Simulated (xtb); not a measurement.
Here is a job for xtb. It sets five unpaired electrons on SiBr₄⁺, a highly excited state (the ground state is a doublet), at a geometry not relaxed for it. Electrons are spread over degenerate levels with fractional occupations.
```
$ xtb mol.xyz --gfn 2 --chrg 1 --uhf 5 --json

# file mol.xyz
5

Br    -1.18518439    -1.48795623    -1.16312035
Si     0.00000000     0.00000000    -0.00000000
Br    -1.11591421     1.92799319     0.09540675
Br     1.96640642     0.32802890    -0.99858277
Br     0.33469218    -0.76806587     2.06629637
```

### Question
What does this run give for the partial charges in atom order, total energy?

### Answer

* **partial charges in atom order**: Br1 0.14, Si2 0.46, Br3 0.14, Br4 0.14, Br5 0.14
* **total energy**: -17.1889 Eh
